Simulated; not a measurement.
Ionisation ladder of uranium, from U XXIII to U XLIV. Each ion is in the ground configuration listed by NIST, and IE = E(next ion) - E(this ion). Method: non-relativistic Kohn-Sham, PBE, spin-polarised, spherical densities, point nucleus; open shells are filled with parallel spins first (spin-orbit coupling, left out, can overturn this in heavy ions); relativity is left out, which matters for an element this heavy; computed with a radial shooting solver on a logarithmic mesh with Libxc functionals.

U XXIII: configuration [Xe] 4f14 5d2; E (hartree) -25493.6634; IE, Delta-SCF (eV) 554.47; -e(HOMO) (eV) 540.14; HOMO 5d up; <r> HOMO (bohr) 0.772; IE, NIST (eV) 557; kind theory; error (eV) -2.5
U XXIV: configuration [Xe] 4f14 5d1; E (hartree) -25473.2869; IE, Delta-SCF (eV) 583.28; -e(HOMO) (eV) 568.84; HOMO 5d up; <r> HOMO (bohr) 0.765; IE, NIST (eV) 585; kind theory; error (eV) -1.7
U XXV: configuration [Xe] 4f14; E (hartree) -25451.8520; IE, Delta-SCF (eV) 709.48; -e(HOMO) (eV) 694.27; HOMO 5p; <r> HOMO (bohr) 0.720; IE, NIST (eV) 730; kind theory; error (eV) -20.5
U XXVI: configuration [Kr] 4d10 4f14 5s2 5p5; E (hartree) -25425.7790; IE, Delta-SCF (eV) 739.89; -e(HOMO) (eV) 724.69; HOMO 5p down; <r> HOMO (bohr) 0.715; IE, NIST (eV) 770; kind theory; error (eV) -30.1
U XXVII: configuration [Kr] 4d10 4f14 5s2 5p4; E (hartree) -25398.5885; IE, Delta-SCF (eV) 770.26; -e(HOMO) (eV) 755.08; HOMO 5p down; <r> HOMO (bohr) 0.710; IE, NIST (eV) 800; kind theory; error (eV) -29.7
U XXVIII: configuration [Kr] 4d10 4f14 5s2 5p3; E (hartree) -25370.2820; IE, Delta-SCF (eV) 808.57; -e(HOMO) (eV) 792.88; HOMO 5p up; <r> HOMO (bohr) 0.705; IE, NIST (eV) 840; kind theory; error (eV) -31.4
U XXIX: configuration [Kr] 4d10 4f14 5s2 5p2; E (hartree) -25340.5675; IE, Delta-SCF (eV) 839.93; -e(HOMO) (eV) 824.26; HOMO 5p up; <r> HOMO (bohr) 0.700; IE, NIST (eV) 930; kind theory; error (eV) -90.1
U XXX: configuration [Kr] 4d10 4f14 5s2 5p1; E (hartree) -25309.7006; IE, Delta-SCF (eV) 871.21; -e(HOMO) (eV) 855.58; HOMO 5p up; <r> HOMO (bohr) 0.695; IE, NIST (eV) 970; kind theory; error (eV) -98.8
U XXXI: configuration [Kr] 4d10 4f14 5s2; E (hartree) -25277.6841; IE, Delta-SCF (eV) 958.66; -e(HOMO) (eV) 942.57; HOMO 5s; <r> HOMO (bohr) 0.677; IE, NIST (eV) 1070; kind theory; error (eV) -111.3
U XXXII: configuration [Kr] 4d10 4f14 5s1; E (hartree) -25242.4540; IE, Delta-SCF (eV) 993.88; -e(HOMO) (eV) 977.62; HOMO 5s up; <r> HOMO (bohr) 0.673; IE, NIST (eV) 1110; kind theory; error (eV) -116.1
U XXXIII: configuration [Kr] 4d10 4f14; E (hartree) -25205.9297; IE, Delta-SCF (eV) 1314.7; -e(HOMO) (eV) 1283.4; HOMO 4f; <r> HOMO (bohr) 0.335; IE, NIST (eV) 1210; kind theory; error (eV) +104.7
U XXXIV: configuration [Kr] 4d10 4f13; E (hartree) -25157.6153; IE, Delta-SCF (eV) 1378.1; -e(HOMO) (eV) 1346.2; HOMO 4f down; <r> HOMO (bohr) 0.331; IE, NIST (eV) 1290; kind theory; error (eV) +88.1
U XXXV: configuration [Kr] 4d10 4f12; E (hartree) -25106.9729; IE, Delta-SCF (eV) 1442.4; -e(HOMO) (eV) 1410.1; HOMO 4f down; <r> HOMO (bohr) 0.328; IE, NIST (eV) 1370; kind theory; error (eV) +72.4
U XXXVI: configuration [Kr] 4d10 4f11; E (hartree) -25053.9662; IE, Delta-SCF (eV) 1507.7; -e(HOMO) (eV) 1474.9; HOMO 4f down; <r> HOMO (bohr) 0.325; IE, NIST (eV) 1440; kind theory; error (eV) +67.7
U XXXVII: configuration [Kr] 4d10 4f10; E (hartree) -24998.5601; IE, Delta-SCF (eV) 1573.9; -e(HOMO) (eV) 1540.6; HOMO 4f down; <r> HOMO (bohr) 0.322; IE, NIST (eV) 1520; kind theory; error (eV) +53.9
U XXXVIII: configuration [Kr] 4d10 4f9; E (hartree) -24940.7203; IE, Delta-SCF (eV) 1641.0; -e(HOMO) (eV) 1607.3; HOMO 4f down; <r> HOMO (bohr) 0.319; IE, NIST (eV) 1590; kind theory; error (eV) +51.0
U XXXIX: configuration [Kr] 4d10 4f8; E (hartree) -24880.4133; IE, Delta-SCF (eV) 1709.0; -e(HOMO) (eV) 1674.9; HOMO 4f down; <r> HOMO (bohr) 0.316; IE, NIST (eV) 1670; kind theory; error (eV) +39.0
U XL: configuration [Kr] 4d10 4f7; E (hartree) -24817.6071; IE, Delta-SCF (eV) 1795.0; -e(HOMO) (eV) 1759.9; HOMO 4f up; <r> HOMO (bohr) 0.311; IE, NIST (eV) 1750; kind theory; error (eV) +45.0
U XLI: configuration [Kr] 4d10 4f6; E (hartree) -24751.6410; IE, Delta-SCF (eV) 1866.0; -e(HOMO) (eV) 1830.3; HOMO 4f up; <r> HOMO (bohr) 0.309; IE, NIST (eV) 1830; kind theory; error (eV) +36.0
U XLII: configuration [Kr] 4d10 4f5; E (hartree) -24683.0683; IE, Delta-SCF (eV) 1937.8; -e(HOMO) (eV) 1901.7; HOMO 4f up; <r> HOMO (bohr) 0.306; IE, NIST (eV) 1910; kind theory; error (eV) +27.8
U XLIII: configuration [Kr] 4d10 4f4; E (hartree) -24611.8553; IE, Delta-SCF (eV) 2010.6; -e(HOMO) (eV) 1974.0; HOMO 4f up; <r> HOMO (bohr) 0.303; IE, NIST (eV) 1990; kind theory; error (eV) +20.6
U XLIV: configuration [Kr] 4d10 4f3; E (hartree) -24537.9689; IE, Delta-SCF (eV) 2084.2; -e(HOMO) (eV) 2047.2; HOMO 4f up; <r> HOMO (bohr) 0.300; IE, NIST (eV) 2070; kind theory; error (eV) +14.2

Reference values: NIST Atomic Spectra Database (exp. = measured, semi-emp. = semi-empirical, theory = theoretical value adopted there). The ionisation energy per charge of the ion left behind rises most, in proportion, at U XXXIII ([Kr] 4d10 4f14), from 31.059 to 39.839 eV. Relativity is left out here, which matters for elements this heavy. Open shells are spherical and high-spin; term and fine-structure splittings are not resolved.

Cost: 23 timed runs behind this took 0.15 to 0.23 s of wall time each (median 0.18 s), on one thread (processor not recorded).
